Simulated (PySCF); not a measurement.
Isomers of C7H13P.

All values: PBE0/pcSseg-1 (PySCF) at GFN2-xTB geometries, gas phase, one conformer each.

(1) Rank by HOMO–LUMO gap, lowest first.
A. `[CH2:1]=[CH:2][P@@:3](=[CH2:4])([CH3:5])/[CH:6]=[CH:7]\[CH3:8]` with C1–C2–P3–C4 -17°, C2–P3–C6–C7 61°
B. `[CH3:1]/[CH:2]=[P:3]\[CH:4]1[CH2:5][CH2:6][CH2:7][CH2:8]1` with C2–P3–C4–C5 -169°, P3–C4–C5–C6 -91°, C4–C5–C6–C7 -43°, C5–C6–C7–C8 40°, C6–C7–C8–C4 -22°
C. `[CH3:1][C:2]1=[C:3]([CH3:4])[CH2:5][P:6]([CH3:7])[CH2:8]1` with C2–C3–C5–P6 14°, C3–C5–P6–C7 80°, C5–P6–C8–C2 18°, C1–C2–C8–P6 168°
D. `[CH3:1]/[CH:2]=[CH:3]/[P:4]=[CH:5]/[CH:6]([CH3:7])[CH3:8]` with C2–C3–P4–C5 180°, P4–C5–C6–C7 -119°
E. `[CH3:1][CH2:2][C:3]1=[C:4]([CH3:5])[CH2:6][PH:7][CH2:8]1` with C1–C2–C3–C4 -88°, C3–C4–C6–P7 -17°, C4–C6–P7–C8 22°, C6–P7–C8–C3 -22°, C2–C3–C8–P7 -163°
F. `[CH3:1][CH:2]([CH3:3])[P:4]1[CH:5]=[CH:6][CH2:7][CH2:8]1` with C1–C2–P4–C5 172°, C2–P4–C5–C6 -92°, C5–C6–C7–C8 -12°, C6–C7–C8–P4 17°, C2–P4–C8–C7 83°

(2) Rank by the highest IAO charge on any atom, highest value first.
A. `[CH2:1]=[CH:2]/[P:3]=[CH:4]\[C:5]([CH3:6])([CH3:7])[CH3:8]` with C1–C2–P3–C4 -134°
B. `[CH3:1]/[CH:2]=[P:3]\[CH:4]1[CH2:5][CH2:6][CH2:7][CH2:8]1` with C2–P3–C4–C5 -169°, P3–C4–C5–C6 -91°, C4–C5–C6–C7 -43°, C5–C6–C7–C8 40°, C6–C7–C8–C4 -22°
C. `[CH3:1][C:2]1=[C:3]([CH3:4])[CH2:5][P:6]([CH3:7])[CH2:8]1` with C2–C3–C5–P6 14°, C3–C5–P6–C7 80°, C5–P6–C8–C2 18°, C1–C2–C8–P6 168°
D. `[CH3:1][C:2]#[C:3][PH:4][CH2:5][CH:6]([CH3:7])[CH3:8]` with C3–P4–C5–C6 -92°, P4–C5–C6–C7 60°
E. `[CH2:1]=[CH:2][P@@:3](=[CH2:4])([CH3:5])/[CH:6]=[CH:7]\[CH3:8]` with C1–C2–P3–C4 -17°, C2–P3–C6–C7 61°
F. `[CH3:1][CH:2]([CH3:3])[P:4]1[CH:5]=[CH:6][CH2:7][CH2:8]1` with C1–C2–P4–C5 172°, C2–P4–C5–C6 -92°, C5–C6–C7–C8 -12°, C6–C7–C8–P4 17°, C2–P4–C8–C7 83°

(3) Rank by HOMO energy, highest first.
A. `[CH3:1][CH2:2][C:3]1=[C:4]([CH3:5])[CH2:6][PH:7][CH2:8]1` with C1–C2–C3–C4 -88°, C3–C4–C6–P7 -17°, C4–C6–P7–C8 22°, C6–P7–C8–C3 -22°, C2–C3–C8–P7 -163°
B. `[CH2:1]=[CH:2]/[P:3]=[CH:4]\[C:5]([CH3:6])([CH3:7])[CH3:8]` with C1–C2–P3–C4 -134°
C. `[CH3:1][CH:2]([CH3:3])[P:4]1[CH:5]=[CH:6][CH2:7][CH2:8]1` with C1–C2–P4–C5 172°, C2–P4–C5–C6 -92°, C5–C6–C7–C8 -12°, C6–C7–C8–P4 17°, C2–P4–C8–C7 83°
D. `[CH2:1]=[CH:2][P@@:3](=[CH2:4])([CH3:5])/[CH:6]=[CH:7]\[CH3:8]` with C1–C2–P3–C4 -17°, C2–P3–C6–C7 61°

Answers

(1) A (4.53 eV), D (5.05 eV), B (5.66 eV), F (6.30 eV), E (6.99 eV), C (7.17 eV).

(2) E (+1.186 e), C (+0.477 e), F (+0.459 e), D (+0.392 e), A (+0.352 e), B (+0.318 e).

(3) D (-5.11 eV), C (-6.32 eV), A (-6.47 eV), B (-6.82 eV).

All values together:

```
                   SMILES  μ (D)  HOMO (eV)  LUMO (eV)  lowest IAO charge (e)  highest IAO charge (e)  lowest Hirshfeld charge (e)  highest Hirshfeld charge (e)
            CC(C)P1C=CCC1   1.66      -6.32      -0.02             -0.440 (C)              +0.459 (P)                   -0.124 (C)                    +0.140 (P)
            CC1=CP1CC(C)C   1.70      -6.28       0.10             -0.448 (C)              +0.393 (P)                   -0.130 (C)                    +0.094 (P)
            C/C=P\C1CCCC1   1.72      -6.82      -1.16             -0.420 (C)              +0.318 (P)                   -0.116 (C)                    +0.083 (P)
          CC1=C(C)CP(C)C1   1.61      -6.46       0.71             -0.611 (C)              +0.477 (P)                   -0.172 (C)                    +0.136 (P)
          C/C=C/P=C/C(C)C   1.19      -6.42      -1.37             -0.424 (C)              +0.356 (P)                   -0.119 (C)                    +0.081 (P)
         C=C/P=C\C(C)(C)C   1.67      -6.82      -1.59             -0.413 (C)              +0.352 (P)                   -0.123 (C)                    +0.084 (P)
            CCC1=C(C)CCP1   1.69      -6.36       0.31             -0.428 (C)              +0.316 (P)                   -0.120 (C)                    +0.100 (P)
C/C=C\P1[C@@H](C)[C@@H]1C   1.41      -6.49      -0.09             -0.428 (C)              +0.355 (P)                   -0.121 (C)                    +0.100 (P)
              CC#CPCC(C)C   1.58      -6.57       0.28             -0.437 (C)              +0.392 (P)                   -0.137 (C)                    +0.153 (P)
    C=C[P@@](=C)(C)/C=C\C   3.05      -5.11      -0.58             -0.925 (C)              +1.186 (P)                   -0.326 (C)                    +0.366 (P)
            C#CPCC(C)(C)C   1.40      -6.92       0.15             -0.419 (C)              +0.401 (P)                   -0.123 (C)                    +0.164 (P)
            CCC1=C(C)CPC1   1.69      -6.47       0.52             -0.441 (C)              +0.326 (P)                   -0.119 (C)                    +0.095 (P)
```

Conformers: `[CH3:1][CH:2]([CH3:3])[P:4]1[CH:5]=[CH:6][CH2:7][CH2:8]1` with C1–C2–P4–C5 172°, C2–P4–C5–C6 -92°, C5–C6–C7–C8 -12°, C6–C7–C8–P4 17°, C2–P4–C8–C7 83°; `[CH3:1][C:2]1=[CH:3][P:4]1[CH2:5][CH:6]([CH3:7])[CH3:8]` with C3–P4–C5–C6 -153°, P4–C5–C6–C7 65°; `[CH3:1]/[CH:2]=[P:3]\[CH:4]1[CH2:5][CH2:6][CH2:7][CH2:8]1` with C2–P3–C4–C5 -169°, P3–C4–C5–C6 -91°, C4–C5–C6–C7 -43°, C5–C6–C7–C8 40°, C6–C7–C8–C4 -22°; `[CH3:1][C:2]1=[C:3]([CH3:4])[CH2:5][P:6]([CH3:7])[CH2:8]1` with C2–C3–C5–P6 14°, C3–C5–P6–C7 80°, C5–P6–C8–C2 18°, C1–C2–C8–P6 168°; `[CH3:1]/[CH:2]=[CH:3]/[P:4]=[CH:5]/[CH:6]([CH3:7])[CH3:8]` with C2–C3–P4–C5 180°, P4–C5–C6–C7 -119°; `[CH2:1]=[CH:2]/[P:3]=[CH:4]\[C:5]([CH3:6])([CH3:7])[CH3:8]` with C1–C2–P3–C4 -134°; `[CH3:1][CH2:2][C:3]1=[C:4]([CH3:5])[CH2:6][CH2:7][PH:8]1` with C1–C2–C3–C4 -101°, C3–C4–C6–C7 -20°, C4–C6–C7–P8 28°, C6–C7–P8–C3 -23°, C2–C3–P8–C7 -165°; `[CH3:1]/[CH:2]=[CH:3]\[P:4]1[C@@H:5]([CH3:6])[C@@H:7]1[CH3:8]` with C2–C3–P4–C5 150°; `[CH3:1][C:2]#[C:3][PH:4][CH2:5][CH:6]([CH3:7])[CH3:8]` with C3–P4–C5–C6 -92°, P4–C5–C6–C7 60°; `[CH2:1]=[CH:2][P@@:3](=[CH2:4])([CH3:5])/[CH:6]=[CH:7]\[CH3:8]` with C1–C2–P3–C4 -17°, C2–P3–C6–C7 61°; `[CH:1]#[C:2][PH:3][CH2:4][C:5]([CH3:6])([CH3:7])[CH3:8]` with C2–P3–C4–C5 179°; `[CH3:1][CH2:2][C:3]1=[C:4]([CH3:5])[CH2:6][PH:7][CH2:8]1` with C1–C2–C3–C4 -88°, C3–C4–C6–P7 -17°, C4–C6–P7–C8 22°, C6–P7–C8–C3 -22°, C2–C3–C8–P7 -163°.

Timing: 12 timed runs behind this (PBE0/pcSseg-1 NMR shielding; inputs of 21 atoms) took 31 s to 2.3 min of wall time each (median 73 s), on one thread of various AMD EPYC, Arm Neoverse and Intel Xeon processors (where recorded). Some hosts were shared with other jobs.
